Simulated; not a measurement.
All-electron atom: the thallium ion Tl57+ in [Ne] 3s2 3p4 3d6 4s2 (not the ground configuration). Calculated with a radial shooting solver on a logarithmic mesh with Libxc functionals: Dirac Kohn-Sham, revPBE, spin-unpolarised, spherical densities, finite nucleus; open shells fill j = l - 1/2 first; Fermi nuclear charge, rms radius 5.4759 fm.

Normalised radial functions P(r) = r R(r) (large component), r in bohr:

r	4p1/2
0.001124	0.0372
0.001417	0.0473
0.001802	0.0611
0.00229	0.0795
0.002888	0.1034
0.003672	0.1365
0.00463	0.1792
0.005886	0.2380
0.007423	0.3123
0.009437	0.4104
0.0119	0.5265
0.01513	0.6644
0.01923	0.8064
0.02426	0.9193
0.03083	0.9624
0.03889	0.8695
0.04943	0.5683
0.06234	0.0566
0.07925	-0.6181
0.09995	-1.1818
0.1271	-1.3140
0.1615	-0.7035
0.2037	0.4830
0.259	1.6889
0.3266	2.1050
0.4151	1.5930
0.5236	0.7686
0.6656	0.2119
0.8394	0.0327
1.067	0.0021

4p1/2 (empty): eigenvalue -3496.5 eV, 2 radial nodes at r = 0.0637, 0.187 bohr, <r> = 0.320 bohr, 90 % of the charge inside 0.458 bohr.

The calculation behind this took 0.1 s (wall time) on one thread (processor not recorded).
